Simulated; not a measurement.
Ca4+, configuration [Ne] 3s2 3p4. Calculated with a radial shooting solver on a logarithmic mesh with Libxc functionals: scalar-relativistic Kohn-Sham, LDA (Slater exchange, Perdew-Wang correlation), spin-polarised, spherical densities, finite nucleus; open shells are filled with parallel spins first; Fermi nuclear charge, rms radius 3.4776 fm.

Local quantities along the radius. ELF = 1/(1 + alpha^2) is the electron localisation function; alpha = (tau - tau_W)/tau_unif compares the Pauli kinetic energy density with that of the uniform gas (summed over spins). tau is taken from the large components.

r (bohr)    ELF    alpha
0.004557  1.000  0.01391
0.005747  1.000  0.01469
0.007306  1.000  0.01588
0.009287  1.000  0.01760
0.01181   1.000  0.02014
0.01501   0.999  0.02396
0.01908   0.999  0.02996
0.02406   0.998  0.03943
0.03059   0.997  0.05654
0.03889   0.992  0.08919
0.04943   0.976   0.1575
0.06284   0.911   0.3129
0.07989   0.689   0.6719
0.1016    0.363    1.323
0.1281    0.254    1.714
0.1628    0.394    1.241
0.207     0.677   0.6906
0.2631    0.830   0.4522
0.3345    0.849   0.4215
0.4252    0.675   0.6938
0.5363    0.206    1.963
0.6817    0.152    2.362
0.8667    0.643   0.7458
1.102     0.876   0.3759
1.401     0.859   0.4044
1.78      0.682   0.6827
2.245     0.268    1.651
2.854     0.024    6.383
3.629     0.001    42.03

On this mesh the ELF has minima near r = 0.13, 0.60 bohr, which separate the shells, and maxima near 0.30 (0.85), 1.2 (0.88).

Self-consistent cycle (total energy in hartree, residual of the potential): 1: -671.312382, 7e+00; 2: -672.798777, 4e+00; 3: -673.662297, 1e-01; 4: -673.663568, 9e-02; 5: -673.663891, 3e-03; 6: -673.663893, 5e-05; 7: -673.663894, 2e-04; 8: -673.663893, 7e-06; 9: -673.663893, 4e-06; 10: -673.663893, 2e-06; 11: -673.663893, 7e-07; 12: -673.663893, 6e-09; 13: -673.663893, 3e-09.

Cost: the run behind this needed 0.13 s on one thread (processor not recorded).
